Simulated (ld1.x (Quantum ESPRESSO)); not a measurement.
# Logarithmic derivatives: Pu, RRKJ

| Property | Result |
| --- | --- |
| Element | plutonium (Pu) |
| Generator | ld1.x (Quantum ESPRESSO) 7.5 |
| Type | norm-conserving RRKJ (Kleinman–Bylander form) |
| Functional | PBEsol |
| Relativity | scalar-relativistic |
| Frozen core | [Xe] 4f14 5d10 |
| Valence charge | 16 |
| Reference configuration | 5f6 6s2 6p6 6d0 7s1 7p1 |
| Partial waves | 6s (bound): rc 2.55 bohr; 6p (bound): rc 2.60 bohr; 5f (bound): rc 1.25 bohr; 6d (bound, empty): rc 2.55 bohr |
| Local potential | the d channel |
| Core correction | Bessel-smoothed model core, default radius (core density twice the valence density) |
| rho0 | 0.01 |

Occupied shells without a wave of their own: 7p, 7s. They enter only through the test configuration that unscreens the potential, and ld1.x also counts them in the model core charge.

The phase is arctan(r·u′/u) with u = r·R(r), unwrapped; energies in Ry, scanned from -6 to 5 Ry. A pole is an energy at which the radial function vanishes at the test radius. The pseudo phase is shifted by a multiple of π to meet the all-electron one at the reference energy, and phase errors are pseudo minus all-electron; the curves can meet again beyond the range given. Levels narrower than the energy grid can be missing from the lists of poles.

| channel | radius (bohr) | reference energy (Ry) | poles, all-electron | poles, pseudo | unbroken range about the reference energy with phases within 0.05 rad | phase error 1 Ry above the reference energy (rad) |
| --- | --- | --- | --- | --- | --- | --- |
| s | 2.86 | -3.72 | -3.64, 2.99 | -3.64, 1.55 | below -0.8 | -0.001 |
| p | 2.86 | -1.76 | -1.44 | -1.44, 4.23 | below 0.6 | -0.004 |
| d | 2.86 | -0.18 | 1.11 | 1.10 | below 3.0 | -0.003 |
| f | 2.86 | -0.26 | -0.12, 4.44 | -0.12 | below 1.2 | +0.019 |

The potential misses its own reference levels by up to 0.5 eV. ld1.x takes every shell without a wave as core, so the model core holds the 7p, 7s electrons as well and exchange and correlation see them twice. This cancels in the reference configuration, but the file is broken for other ones, and its errors say nothing about a proper core correction.

Phases in the p channel:

```
E (Ry)  all-electron  pseudo
 -6.00         1.413   1.413
 -5.48         1.403   1.403
 -4.96         1.391   1.391
 -4.44         1.376   1.376
 -3.92         1.355   1.355
 -3.40         1.324   1.323
 -2.88         1.265   1.264
 -2.36         1.086   1.084
 -1.84        -1.021  -1.021
 -1.32        -1.618  -1.619
 -0.80        -1.732  -1.735
 -0.28        -1.812  -1.821
  0.24        -1.912  -1.934
  0.76        -2.092  -2.163
  1.28        -2.566  -2.879
  1.80        -3.669  -4.014
  2.32        -4.265  -4.405
  2.84        -4.472  -4.553
  3.36        -4.571  -4.631
  3.88        -4.631  -4.684
  4.40        -4.673  -4.726
  4.92        -4.706  -4.764
```

Time and hardware: the run behind this needed 2.5 s on one thread (processor not recorded).
